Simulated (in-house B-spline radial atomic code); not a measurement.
Spin-orbit splittings of orbital energies (j = l + 1/2 less j = l - 1/2) and ratios of mean radii (lower j over upper j) along the 73-electron series, configuration [Xe] 4f14 5d5. Computed with a radial B-spline atomic code at the basis-set limit: Dirac-Hartree-Fock, average of the configuration, finite nuclei.

| ion | Z | splitting of 4d (eV) | radius ratio of 4d | splitting of 5p (eV) | radius ratio of 5p | splitting of 4f (eV) | radius ratio of 4f |
| --- | --- | --- | --- | --- | --- | --- | --- |
| Re2+ | 75 | 14.098 | 0.9779 | 11.525 | 0.92412 | 2.6942 | 0.98564 |
| Os3+ | 76 | 15.175 | 0.97754 | 12.964 | 0.92521 | 2.9822 | 0.9861 |
| Ir4+ | 77 | 16.323 | 0.97717 | 14.566 | 0.92603 | 3.2935 | 0.98642 |
| Pt5+ | 78 | ? | ? | ? | ? | ? | ? |
| Au6+ | 79 | 18.842 | 0.97642 | 18.255 | 0.9268 | 3.989 | 0.98677 |
| Hg7+ | 80 | 20.219 | 0.97604 | 20.35 | 0.92682 | 4.3747 | 0.98685 |
| Tl8+ | 81 | ? | ? | ? | ? | ? | ? |
| Pb9+ | 82 | ? | ? | ? | ? | ? | ? |
| Bi10+ | 83 | 24.85 | 0.97484 | 27.712 | 0.92576 | 5.6954 | 0.98682 |
| Po11+ | 84 | 26.572 | 0.97443 | 30.552 | 0.92512 | 6.1935 | 0.98675 |
| At12+ | 85 | 28.387 | 0.97401 | 33.601 | 0.92436 | 6.7223 | 0.98665 |

Task: Fill in the row of Pt5+.

Result: splitting of 4d (eV): 17.545; radius ratio of 4d: 0.9768; splitting of 5p (eV): 16.329; radius ratio of 5p: 0.92655; splitting of 4f (eV): 3.6288; radius ratio of 4f: 0.98664.

Task: Fill in the row of Tl8+.

Result: splitting of 4d (eV): 21.677; radius ratio of 4d: 0.97565; splitting of 5p (eV): 22.62; radius ratio of 5p: 0.92663; splitting of 4f (eV): 4.7871; radius ratio of 4f: 0.98688.

Task: Fill in the row of Pb9+.

Result: splitting of 4d (eV): 23.22; radius ratio of 4d: 0.97525; splitting of 5p (eV): 25.071; radius ratio of 5p: 0.92627; splitting of 4f (eV): 5.2269; radius ratio of 4f: 0.98686.

Task: With what power of Z does the column «splitting of 4d (eV)» change over this range?

Result: A fit of the logarithm of its size against log Z from Z = 75 to 85 has slope 5.60. An unscreened hydrogenic electron would give 4 at low Z; screening and relativity both raise the apparent power.

Time and hardware: 11 timed runs behind this needed 1 to 1.9 s of wall time each (median 1.6 s), on one thread (processor not recorded).
